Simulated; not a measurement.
Saddle point of C₂H₆BClO, closed shell (C₂H₆BClO ([CH3][CH2][B]([OH])[Cl]) → C₂H₆ (CC) + BClO; bonds formed: C2–H5; bonds broken: B1–C2, O4–H5), PBE0-D4/def2-TZVP structure:

```json
{"atom": "B1", "x (Å)": "-0.4177", "y (Å)": "1.3295", "z (Å)": "0.5830"}
{"atom": "C2", "x (Å)": "0.6036", "y (Å)": "0.0442", "z (Å)": "-0.1957"}
{"atom": "C3", "x (Å)": "-0.1849", "y (Å)": "-1.2510", "z (Å)": "-0.2818"}
{"atom": "O4", "x (Å)": "-0.6386", "y (Å)": "2.3029", "z (Å)": "-0.2096"}
{"atom": "H5", "x (Å)": "0.1072", "y (Å)": "1.1676", "z (Å)": "-0.6370"}
{"atom": "Cl6", "x (Å)": "-0.8515", "y (Å)": "0.8972", "z (Å)": "2.2319"}
{"atom": "H7", "x (Å)": "1.1542", "y (Å)": "0.2119", "z (Å)": "-1.1397"}
{"atom": "H8", "x (Å)": "1.3877", "y (Å)": "0.0496", "z (Å)": "0.5641"}
{"atom": "H9", "x (Å)": "-0.9668", "y (Å)": "-1.1831", "z (Å)": "-1.0406"}
{"atom": "H10", "x (Å)": "-0.6603", "y (Å)": "-1.4831", "z (Å)": "0.6712"}
{"atom": "H11", "x (Å)": "0.4671", "y (Å)": "-2.0856", "z (Å)": "-0.5459"}
```

Energies are electronic, without zero-point energy. Barriers and step energies count from the start structure reached by relaxing down the imaginary mode; all methods use the PBE0-D4 structures, on which another method's saddle can fall below an end. Basis: def2-TZVPP, with def2-QZVPP for the basis limit; cores frozen in the correlated methods. B3LYP uses VWN-RPA correlation. Extrapolation: Hartree–Fock as exp(−7.88 √X), correlation as X^−2.97.

```json
{"method": "SPW92", "barrier (eV)": "2.327", "step energy (eV)": "1.210"}
{"method": "PBE-D4", "barrier (eV)": "2.414", "step energy (eV)": "0.810"}
{"method": "BLYP-D4", "barrier (eV)": "2.538", "step energy (eV)": "0.580"}
{"method": "r2SCAN-D4", "barrier (eV)": "2.601", "step energy (eV)": "0.887"}
{"method": "B97M-V", "barrier (eV)": "?", "step energy (eV)": "0.817"}
{"method": "PBE0-D4", "barrier (eV)": "?", "step energy (eV)": "0.982"}
{"method": "B3LYP-D4", "barrier (eV)": "2.754", "step energy (eV)": "0.744"}
{"method": "r2SCAN0-D4", "barrier (eV)": "2.797", "step energy (eV)": "1.017"}
{"method": "BHLYP-D4", "barrier (eV)": "3.077", "step energy (eV)": "0.922"}
{"method": "CAM-B3LYP-D4", "barrier (eV)": "?", "step energy (eV)": "0.849"}
{"method": "wB97X-V", "barrier (eV)": "2.839", "step energy (eV)": "0.928"}
{"method": "wB97M-V", "barrier (eV)": "2.800", "step energy (eV)": "0.890"}
{"method": "B2PLYP", "barrier (eV)": "2.760", "step energy (eV)": "0.707"}
{"method": "PBE-QIDH", "barrier (eV)": "2.816", "step energy (eV)": "0.996"}
{"method": "RPA on PBE", "barrier (eV)": "2.781", "step energy (eV)": "0.702"}
{"method": "HF", "barrier (eV)": "3.563", "step energy (eV)": "0.841"}
{"method": "MP2", "barrier (eV)": "2.699", "step energy (eV)": "0.778"}
{"method": "CCSD", "barrier (eV)": "2.977", "step energy (eV)": "0.844"}
{"method": "CCSD(T)", "barrier (eV)": "2.828", "step energy (eV)": "0.812"}
```

(1) Fill in the withheld barriers. (An estimate is asked for; the value comes from the calculation.)

T1 diagnostic: at most 0.014.

Results:

(1) Computed: PBE0-D4 2.691; B97M-V 2.769; CAM-B3LYP-D4 2.846 eV. Each is the energy of the saddle less that of the start structure, by the same method.

For comparison, the barrier by CCSD(T) at an estimated basis limit (MP2 extrapolated from triple and quadruple zeta, plus CCSD(T) − MP2 in triple zeta) is 2.826 eV.

Labels in which every atom is bracketed show which atoms are joined, not bond orders.

For scale, one of the runs: CCSD(T)/def2-TZVPP, 250 basis functions, launched by `dft run in.yaml --threads 4 --pin off --events-out ev --progress --plain --max-ram 9574MiB`. The run took 110 s on 4 CPU threads of an Arm Neoverse V2 (shared host), with 5.5 GiB of host memory at its peak.
